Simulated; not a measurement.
Wavefunction ladder for `C[B-]1(F)OC(C(F)(F)F)=CC(C(F)(F)F)=[O+]1`

Cartesian coordinates in Å:
```
C -2.7424 0.8488 -0.1727
B -1.3369 0.4001 -0.7141
F -1.1557 0.3144 -2.0651
O -0.9507 -0.9964 -0.1547
C 0.2536 -1.3040 0.0631
C 0.4713 -2.7884 0.3624
F 0.0356 -3.5263 -0.6500
F 1.7605 -3.0565 0.5558
F -0.1979 -3.1300 1.4587
C 1.3041 -0.4033 0.0992
C 0.9487 0.9319 0.0145
C 1.9730 2.0420 0.2573
F 1.6288 2.7458 1.3309
F 2.0198 2.8561 -0.7888
F 3.1894 1.5397 0.4559
O -0.2204 1.3527 -0.2058
H -2.9961 1.8427 -0.5496
H -2.7810 0.8845 0.9188
H -3.5193 0.1596 -0.5130
H 2.3157 -0.7134 0.2972
```

Charge 0, multiplicity 1. Geometry: relaxed with PBE0-D4/def2-TZVP. Frozen core, restricted reference. CBS rows extrapolate triple and quadruple zeta; past MP2 they add the triple-zeta difference.

```csv
basis,HF (Eh),MP2 corr.,CCSD corr.,(T),CCSD(T) total
def2-SVP,?,-2.49943,-2.55045,?,?
def2-TZVPP,-1100.61832,?,?,-0.12421,?
def2-QZVPP,-1100.66499,-3.50025,–,–,–
CBS(def2),-1100.67142,-3.70245,-3.72331,as TZ,-1104.51894
```

(1) Fill in the withheld values. (An estimate is asked.)

## Answers

(1) Computed: def2-SVP HF (Eh): -1099.28032; def2-SVP (T): -0.06933; def2-SVP CCSD(T) total: -1101.90010; def2-TZVPP MP2 corr.: -3.22728; def2-TZVPP CCSD corr.: -3.24814; def2-TZVPP CCSD(T) total: -1103.99067.

Wall-clock times of runs on this molecule (20 atoms): PBE0-D4/def2-SVP single point, 3.4 s on 11 threads; CCSD(T)/def2-TZVPP single point, 1.9 min on one NVIDIA H100 GPU, with 11 threads. The processor was AMD EPYC 7R13. The hosts were shared with other jobs. The program was a development build.
